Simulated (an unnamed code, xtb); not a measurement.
# C3H7BrO2Si: which of two isomers lies lower

Structure a is `C[Si]1(Br)OCCO1`, a singlet and structure b is `CC(=O)O[Si@H](C)Br`, a singlet. Both are isolated molecules in the gas phase, relaxed with PBE-D3(BJ)/def2-SVP; the shapes shown needn't be the lowest conformers.

a (Å):

```xyz
14

C     1.5346    2.4984   -0.5977
C     0.6502   -1.1437    0.9811
C    -0.6853   -0.6249    0.4009
Br    2.3384   -0.1848   -2.4281
O     1.6327   -0.1230    0.7658
O    -0.3828    0.1837   -0.7430
Si    1.2325    0.6678   -0.6706
H     2.6178    2.6994   -0.4794
H     0.9885    2.9384    0.2599
H     1.1937    2.9821   -1.5341
H     0.5739   -1.3511    2.0685
H     0.9626   -2.0836    0.4692
H    -1.3490   -1.4619    0.0980
H    -1.2281   -0.0078    1.1536
```

b (Å):

```yaml
atoms:
  - { symbol: C, position_ang: [0.6665, 1.2033, -2.0167] }
  - { symbol: C, position_ang: [0.6379, 1.0622, -0.5178] }
  - { symbol: C, position_ang: [2.0743, 0.0180, 2.4504] }
  - { symbol: Br, position_ang: [0.1755, -2.6666, 1.7847] }
  - { symbol: O, position_ang: [0.6673, 1.9830, 0.2846] }
  - { symbol: O, position_ang: [0.5712, -0.2314, -0.1140] }
  - { symbol: Si, position_ang: [0.4790, -0.4539, 1.6076] }
  - { symbol: H, position_ang: [1.5273, 0.6410, -2.4301] }
  - { symbol: H, position_ang: [0.7353, 2.2687, -2.2947] }
  - { symbol: H, position_ang: [-0.2476, 0.7519, -2.4513] }
  - { symbol: H, position_ang: [-0.7556, 0.2055, 2.1280] }
  - { symbol: H, position_ang: [2.0392, -0.2591, 3.5228] }
  - { symbol: H, position_ang: [2.2284, 1.1109, 2.3571] }
  - { symbol: H, position_ang: [2.9250, -0.5135, 1.9795] }
```

Quicker runs give these differences E(b) − E(a): GFN2-xTB +14.0 kcal/mol; HF/STO-3G +26.4 kcal/mol (at GFN2-xTB geometries); r2SCAN-D4/def2-SVP +3.9 kcal/mol (at GFN2-xTB geometries).

Problem. Estimate E(b) − E(a) at the level CCSD(T)/def2-SVP + ΔMP2/def2-TZVPP.

Solution. Calculated at CCSD(T)/def2-SVP + ΔMP2/def2-TZVPP: E(b) − E(a) = +11.6 kcal/mol, so structure a lies lower.

Level by level:

| level | geometry | E(b) − E(a) (kcal/mol) | departure from the last row (kcal/mol) | job, with rough time for the two |
| --- | --- | --- | --- | --- |
| GFN2-xTB | GFN2-xTB | +14.0 | +2.4 | optimisation |
| HF/STO-3G | GFN2-xTB | +26.4 | +14.8 | single point, 0.46 s |
| r2SCAN-D4/def2-SVP | GFN2-xTB | +3.9 | −7.6 | single point, 4.2 s |
| PBE-D3(BJ)/def2-SVP | PBE-D3(BJ)/def2-SVP | +2.8 | −8.8 | optimisation, 32 s |
| HF/def2-SVP | PBE-D3(BJ)/def2-SVP | +3.3 | −8.3 | part of the CCSD(T) run |
| MP2/def2-SVP | PBE-D3(BJ)/def2-SVP | +3.4 | −8.1 | part of the CCSD(T) run |
| CCSD(T)/def2-SVP | PBE-D3(BJ)/def2-SVP | +2.9 | −8.7 | single point |
| CCSD(T)/def2-SVP + ΔMP2/def2-TZVPP | PBE-D3(BJ)/def2-SVP | +11.6 |  | single point, 1.7 min |

As drawn, b has 1 C=O, 1 Si–H in place of 1 O–Si, 1 C–O, 1 C–H. Structure a has a 5-membered ring, b no ring.

None of the levels shown reverses the order. The largest departure from CCSD(T)/def2-SVP + ΔMP2/def2-TZVPP is that of HF/STO-3G, 14.8 kcal/mol. The last row adds to CCSD(T) the change of the MP2 difference between the two basis sets, here +8.7 kcal/mol, a large step that makes the value less sure.

With thermal terms from frequencies at re-optimised GFN2-xTB minima (ideal gas, soft modes damped towards free rotors, one conformer each, 298.15 K, 1 atm): on the last row, ΔE + ΔZPE = +7.9, ΔH = +8.8, ΔG = +6.5 kcal/mol.

The correlated steps freeze 19 core orbitals; the filled d shell of Br is correlated, in a basis made for valence electrons. Mirror images aren't counted in ΔG. Programs: unnamed code, xtb 6.7.1; the last row on 4 threads of Arm Neoverse V2 on a shared host.

Wall times with 14 atoms in the input: unnamed code (10 runs), 0.22 to 43 s each. They ran on 4 threads of Arm Neoverse V2. The machines were shared, so the times are rough. The unnamed code was a development build.
